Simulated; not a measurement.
Several starts with the same atoms were relaxed. S4Si2. Multiplicity 1 throughout.

The numbers are results of PBE0-D3(BJ)/def2-TZVP, restricted as run, not measurements.

```csv
,start,first stationary point,final structure,point group,ΔE (kcal/mol)
A,"chair, atoms in the order S-S-S-Si-S-Si",minimum,"network as at the start; three-dimensional, 6 bonds (4 S with 2 neighbours, 2 Si with 2 neighbours)",Cs,33.0
B,"planar triangle, atoms in the order S-S-S-Si-S-Si",saddle of order 4 (C2v; mode on S/Si),"three-dimensional, 7 bonds (1 S with 1 neighbour, 2 S with 2 neighbours, 1 S with 3 neighbours, 2 Si with 3 neighbours) S=[Si]1S[Si]2=[S][S]12",C1,0.0
C,"linear chain, atoms in the order S-Si-S-S-Si-S",not proven a minimum,complex of S2Si + S2Si (closest contact S···S 3.7 Å),D∞h,28.5
D,"trigonal prism, atoms in the order S-S-S-Si-Si-S",minimum,"three-dimensional, 8 bonds (2 S with 2 neighbours, 2 S with 3 neighbours, 2 Si with 3 neighbours)",C2,21.0
E,"pentagonal pyramid, atoms in the order Si-S-S-Si-S-S",minimum,"three-dimensional, 8 bonds (2 S with 2 neighbours, 2 S with 3 neighbours, 2 Si with 3 neighbours)",C1,30.0
F,"chair, atoms in the order Si-S-Si-S-S-S",minimum,"network as at the start; three-dimensional, 6 bonds (4 S with 2 neighbours, 2 Si with 2 neighbours)",Cs,33.0
G,"planar ring, atoms in the order Si-Si-S-S-S-S",first-order saddle (C2v; mode on S; against the end: Si–Si 2.55 against 2.41 Å; S–Si 2.02 against 2.09 Å; sorted bond angles differing by up to 19°; S–S–S–S torsions 0° against 86°),"network as at the start; three-dimensional, 6 bonds (4 S with 2 neighbours, 2 Si with 2 neighbours)",C2,74.7
H,"planar triangle, atoms in the order S-S-Si-Si-S-S",minimum,"planar, 6 bonds (1 S with 1 neighbour, 3 S with 2 neighbours, 1 Si with 2 neighbours, 1 Si with 3 neighbours)",Cs,33.8
```

A symmetric start tends to keep its symmetry and may stop on a saddle point; such points were followed down their imaginary modes. ΔE is the electronic energy of the final structure above the lowest one found. Bonds are judged by distance (1.2 times the sum of covalent radii, 1.32 for bridging hydrogen, 1.5 where pieces are held stiffly; atoms across a flat four-ring of two O, N, S or halogen bridges, and doubly bridged s-block atoms, are not joined). These are local relaxations, not a global search.
The multiplicity was held at 1; other spin states were not compared, and one may lie lower.
C: Distances between the pieces and their soft modes are only loosely converged.
